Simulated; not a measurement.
Which method gave which barrier?

Saddle point of C₂H₉AlS, closed shell (C₂H₇Al ([CH3][AlH][CH3]) + H₂S → C₂H₇AlS ([CH3][Al]([CH3])[SH]) + H₂; bonds formed: H2–H5; dative contacts that become bonds: Al1–S6; bonds broken: Al1–H2, H5–S6), PBE0-D4/def2-TZVP structure:

```
atom    x (Å)    y (Å)    z (Å)
 Al1   0.1479  -0.0869  -0.1864
  H2   1.6687   0.2626  -0.8627
  C3   0.2893  -1.0019   1.5322
  C4  -1.1991  -0.3385  -1.5751
  H5   1.3149   1.3713  -0.5082
  S6   0.3152   2.3434   0.1740
  H7   1.1517  -0.6635   2.1134
  H8  -0.6073  -0.8332   2.1377
  H9   0.3914  -2.0834   1.3988
 H10  -1.1509  -1.3473  -1.9977
 H11  -2.2072  -0.2014  -1.1705
 H12  -1.0744   0.3678  -2.4009
 H13   0.9597   2.2108   1.3454
```

Basis: def2-TZVPP, with def2-QZVPP for the basis limit; cores frozen in the correlated methods. B3LYP uses VWN-RPA correlation. Extrapolation: Hartree–Fock as exp(−7.88 √X), correlation as X^−2.97. Four methods, as single points on the PBE0-D4 structures, gave these electronic barriers from the start structure: 0.065, 0.441, 0.558, 0.959 eV.

Question: The methods were, in alphabetical order, B3LYP-D4, CCSD(T), HF, SPW92. Which gave which? (Judge from chemistry; the calculation decides.)

Answer: By the calculation: SPW92 0.065; B3LYP-D4 0.441; CCSD(T) 0.558; HF 0.959 eV. For comparison, CCSD(T) at an estimated basis limit (MP2 extrapolated from triple and quadruple zeta, plus CCSD(T) − MP2 in triple zeta) gives 0.520 eV.

The T1 diagnostic stays at or below 0.011.

Exchanges of this kind with a chalcogen hydride build sulfide and selenide films.

Labels in which every atom is bracketed show which atoms are joined, not bond orders.

For scale, one of the runs: CCSD(T)/def2-TZVPP, 272 basis functions, launched by `dft run in.yaml --threads 4 --pin off --events-out ev --progress --plain --max-ram 9574MiB`. Time: 2.4 min of wall clock on 4 CPU threads of an Arm Neoverse V1; the host was shared. Peak host memory: 6.8 GiB.
